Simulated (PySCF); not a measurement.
AlCl4, SMILES [Cl][Al-]([Cl])([Cl])[Cl], charge -1. Heavy atoms are numbered as in [Cl:1][Al-:2]([Cl:3])([Cl:4])[Cl:5].

Coordinates come from a B3LYP-D3(BJ)/def2-SVPD optimisation.

Level of theory: ωB97X/def2-SVPD (PySCF).

Mulliken values depend strongly on the basis, most of all with diffuse functions as here. ESP charges are fitted to the potential on shells at 1.4 to 2.0 van der Waals radii. Atomic charges (e), one atom of each kind:

```
atom    IAO  Mulliken  ESP fit  meta-Löwdin
----  -----  --------  -------  -----------
Cl1   -0.46     -0.72    -0.41            …
Al2    0.86      1.87     0.62            …
```

Q: What belongs in the gaps? (The exact figures need the calculation; the answer reports its results.)

A: 
- Cl1, meta-Löwdin: -0.45
- Al2, meta-Löwdin: 0.80
